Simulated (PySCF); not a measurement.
The PySCF input:
```python
from pyscf import gto, scf, dft

mol = gto.Mole()
mol.atom = '''
    C    -0.181300   -1.371700   -0.419200
    C    -0.102800    0.013400    0.233700
    C    -0.602900    1.082400   -0.745100
    C     1.330500    0.317200    0.667300
    O    -0.884300    0.036800    1.421200
    H     0.455500   -1.412800   -1.298400
    H     0.143800   -2.132200    0.286300
    H    -1.203700   -1.594500   -0.721700
    H    -0.576400    2.060000   -0.270400
    H     0.022900    1.105700   -1.632800
    H    -1.627600    0.873000   -1.049400
    H     1.996100    0.317600   -0.190600
    H     1.662900   -0.432400    1.379600
    H     1.367200    1.288900    1.151000
    H    -1.799800   -0.151300    1.188400
'''
mol.basis = '3-21g'
mol.charge = 0
mol.spin = 2
mol.verbose = 5
mol.build()

mf = dft.UKS(mol)
mf.xc = 'camb3lyp'
mf.kernel()
```

Task: What does this run give for the number of basis functions, total energy, HOMO energy, nuclear repulsion energy, Mulliken (on the basis functions themselves) charges in atom order, dipole moment?

Result: 
| Item | Value |
|---|---|
| number of basis functions | 65 |
| total energy | -231.9783 Eh |
| HOMO energy | -0.81 eV |
| nuclear repulsion energy | 199.9144 Eh |
| Mulliken (on the basis functions themselves) charges in atom order | C1 -0.51, C2 0.03, C3 -0.51, C4 -0.50, O5 -0.14, H6 0.18, H7 0.21, H8 0.21, H9 0.21, H10 0.18, H11 0.21, H12 0.17, H13 0.20, H14 0.20, H15 -0.13 |
| dipole moment | 1.99 D |

These values belong to a triplet of tert-butanol (`mol.spin = 2`), an excited state: the molecule's ground state is a closed-shell singlet. The HOMO is the highest occupied spin-up level, which holds one of the two unpaired electrons. The triplet found isn't shown to be the lowest one.
